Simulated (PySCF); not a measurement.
Work out the structure from these simulated measurements.

Formula: C6H8Si.

| Item | Value |
| --- | --- |
| 1H NMR | chemical shifts (computed TMS as zero) by class: 6.03 (2 H), 4.78 (1 H), 2.29 (1 H), 1.86 (2 H), 1.84 (2 H) ppm [GIAO PBE/pcSseg-1] |
| Rotational structure | rotational constants A, B, C: 4.343, 1.496, 1.331 GHz [PBE0-D3(BJ)/def2-SVP] |
| 13C NMR | chemical shifts (computed TMS as zero) by class: 138.8 (2 C), 100.9 (1 C), 87.8 (1 C), 21.5 (2 C) ppm [GIAO PBE/pcSseg-1] |
| Dipole | 0.35 D [B3LYP/def2-SVPD] |
| Valence photoelectron | vertical ionisation energy: 9.12 eV [ΔSCF B3LYP/def2-SVPD] |
| UV, first state | lowest singlet excitation: 5.86 eV (211 nm, f = 0.000) [TDDFT B3LYP/def2-SVPD] |
| Triplet | lowest triplet excitation (Tamm–Dancoff): 4.34 eV [TDA B3LYP/def2-SVPD] |
| UV, strongest line | among the 10 lowest singlet transitions: S8 at 6.92 eV (179 nm, f = 0.152) [TDDFT B3LYP/def2-SVPD] |

Electronic properties: PySCF, gas phase, density fitting. Levels stand in brackets. Isolated species at its PBE0-D3(BJ)/def2-SVP geometry, gas phase. NMR classes are plain means over equivalent atoms (diastereotopic ones count apart unless rotation or inversion swaps them), as if these changed places fast.

Problem. Propose a structure and show how it fits.

Solution. Numbering: `[CH:1]#[C:2][SiH:3]1[CH2:4][CH:5]=[CH:6][CH2:7]1`. Its formula, C6H8Si, gives 4 degrees of unsaturation: 1 ring and 3 π bonds in the structure found. 6 carbons fall into 4 classes; from least to most shielded: alkene CH carbon [C5/C6] (138.8 ppm, 2 C), terminal alkyne carbon [C1] (100.9 ppm), alkyne carbon [C2] (87.8 ppm), ring sp3 carbon bound to silicon [C4/C7] (21.5 ppm, 2 C). Hydrogen classes from least to most shielded: 2 H on 2 alkene CH carbons, C5/C6 (6.03 ppm), 1 H on an SiH silicon, Si3 (4.78 ppm), 1 H on a terminal alkyne carbon, C1 (2.29 ppm), 2 H on 2 like atoms (sp3 carbon bound to silicon), C4/C7 (1.86 ppm), 2 H on 2 like atoms (sp3 carbon bound to silicon), C4/C7 (1.84 ppm). The first electron is taken from the HOMO, whose largest Löwdin shares are 0.33 on each of 2 atoms of one kind (alkene CH carbon) and 0.08 on each of 2 atoms of one kind (sp3 carbon bound to silicon). The optimised geometry has point group Cs and is an asymmetric top. Structure: `C#C[SiH]1CC=CC1`. Computed isomers that give other values at the same levels: `[SiH3]c1ccccc1` (rotational constant A: 5.354 GHz; this holds for the one conformer computed); `[H][Si]([H])([H])c1ccccc1` (rotational constant A: 5.351 GHz; this holds for the one conformer computed); `C#C[Si](C)(C)C#C` (rotational constant A: 2.313 GHz; this holds for the one conformer computed). The assignments are read from this structure; whether some other isomer fits the data as well wasn't checked.

Wall-clock times with 15 atoms in the input: PBE/pcSseg-1 NMR shielding, 27 s; PBE0-D3(BJ)/def2-SVP geometry optimisation (4 runs), 62 s to 2.3 min each; TDDFT B3LYP/def2-SVPD, 3.9 min. They ran on one thread of AMD EPYC or Arm Neoverse V2 (where recorded). The times give a sense of scale, and aren't a controlled comparison. Some hosts were shared with other jobs, which can slow a run.
